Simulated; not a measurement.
Reactions of CH5BrClNSi, SMILES `C[Si](N)(Cl)Br`.

Gas-phase electronic energies from the program, PBE0-D4/def2-TZVP geometries. CBS: MP2 limit from def2 TZ/QZ plus the TZ coupled-cluster correction, frozen cores. This one scheme is used for every species, atoms too. For atomizations the MP2-based limit and the directly extrapolated one differ by several kJ/mol either way, and by 10 to 25 for some Ge, Se and Sn compounds, so smaller differences from it don't rank the levels. Functionals use def2-TZVPP. No spin–orbit coupling; open shells (•) take unrestricted orbitals. Spin–orbit coupling would lower the free atoms: a little for C, Cl, Si; clearly for Br. def2 core potentials past Kr. Bonds to Br, Ga, In are less sure, by a few kJ/mol each and by 10 to 20 or more in all where they break to atoms, as the def2 sets lack core-valence functions. Scalar relativity is left out up to krypton. One conformer a species, not always the lowest. Close contacts that the SMILES don't draw, and that count in the energies: Br···B 2.61 Å in `BBC(=N)Br`.

```json
{"reaction": "`C[Si](N)(Cl)Br` → `ClBr` + `C[Si]N`", "PBE-D4 (eV)": "5.03", "PBE0-D4 (eV)": "5.33", "r2SCAN-D4 (eV)": "5.45", "CCSD(T)/def2-SVP (eV)": "5.08"}
{"reaction": "`C[Si](N)(Cl)Br` + `BBC=N` → `C[SiH](N)Cl` + `BBC(=N)Br`", "PBE-D4 (eV)": "1.14", "PBE0-D4 (eV)": "1.26", "r2SCAN-D4 (eV)": "1.25", "CCSD(T)/def2-SVP (eV)": "1.24"}
{"reaction": "`C[Si](N)(Cl)Br` + H₂ → `C[SiH](N)Br` + HCl", "PBE-D4 (eV)": "0.88", "PBE0-D4 (eV)": "0.87", "r2SCAN-D4 (eV)": "0.92", "CCSD(T)/def2-SVP (eV)": "0.70"}
{"reaction": "`C[Si](N)(Cl)Br` + H₂ → `C[SiH](Cl)Br` + NH₃", "PBE-D4 (eV)": "0.46", "PBE0-D4 (eV)": "0.45", "r2SCAN-D4 (eV)": "0.51", "CCSD(T)/def2-SVP (eV)": "0.36"}
{"reaction": "`C[Si](N)(Cl)Br` + H₂ → `N[SiH](Cl)Br` + CH₄", "PBE-D4 (eV)": "-0.11", "PBE0-D4 (eV)": "-0.13", "r2SCAN-D4 (eV)": "-0.11", "CCSD(T)/def2-SVP (eV)": "-0.26"}
{"reaction": "`C[Si](N)(Cl)Br` + `[CH3][InH][Br]` → `C[SiH](N)Br` + `[CH3][In]([Cl])[Br]`", "PBE-D4 (eV)": "-0.16", "PBE0-D4 (eV)": "-0.16", "r2SCAN-D4 (eV)": "-0.17", "CCSD(T)/def2-SVP (eV)": "-0.34"}
{"reaction": "`C[Si](N)(Cl)Br` + H–F → `C[Si](N)(F)Cl` + HBr", "PBE-D4 (eV)": "-0.47", "PBE0-D4 (eV)": "-0.48", "r2SCAN-D4 (eV)": "-0.59", "CCSD(T)/def2-SVP (eV)": "-0.62"}
{"reaction": "`C[Si](N)(Cl)Br` → Br• + C• + Cl• + 5 H• + N• + Si•", "PBE-D4 (eV)": "37.32", "PBE0-D4 (eV)": "36.86", "r2SCAN-D4 (eV)": "36.90", "CCSD(T)/def2-SVP (eV)": "34.01"}
{"reaction": "`C[Si](N)(Cl)Br` + `[NH2][Ga]([Br])[Br]` → `C[Si](N)(N)Cl` + `[Br][Ga]([Br])[Br]`", "PBE-D4 (eV)": "-0.45", "PBE0-D4 (eV)": "-0.48", "r2SCAN-D4 (eV)": "-0.48", "CCSD(T)/def2-SVP (eV)": "-0.43"}
{"reaction": "`C[Si](N)(Cl)Br` + pyrrole → `Cn1cccc1` + `N[SiH](Cl)Br`", "PBE-D4 (eV)": "0.75", "PBE0-D4 (eV)": "0.77", "r2SCAN-D4 (eV)": "0.79", "CCSD(T)/def2-SVP (eV)": "0.58"}
```

**Question.** Give the CCSD(T)/CBS values in the same order. (Best estimate.)

**Answer.** The program gave: 5.31, 1.32, 0.88, 0.48, -0.12, -0.21, -0.51, 36.94, -0.42, 0.77 eV.

Largest T1 diagnostic: 0.015, for `BBC=N`.

Wall times of runs on species here (2 to 13 atoms): PBE-D4/def2-TZVPP single point (23 runs), 0.1 to 7.5 s each on 2 to 4 threads; PBE0-D4/def2-TZVPP single point (23 runs), 0.05 to 13 s each on 2 to 4 threads; CCSD(T)/def2-SVP single point (23 runs), 0.1 to 13 s each on 2 to 4 threads; PBE0-D4/def2-TZVP relaxation (23 runs), 0.15 to 99 s each on 2 to 4 threads, plus one NVIDIA H100 GPU for one of the runs; CCSD(T)/def2-TZVPP single point (23 runs), 0.1 s to 5.1 min each on 2 to 4 threads, plus one NVIDIA H100 GPU for one of the runs; PBE0-D4/def2-TZVP vibrational analysis (23 runs), 0.15 s to 3.7 min each on 2 to 4 threads, plus one NVIDIA H100 GPU for one of the runs. They ran on various AMD EPYC, Arm Neoverse and Intel Xeon processors (where recorded). Some hosts and some GPUs were shared, so the times are rough. The program was a development build.
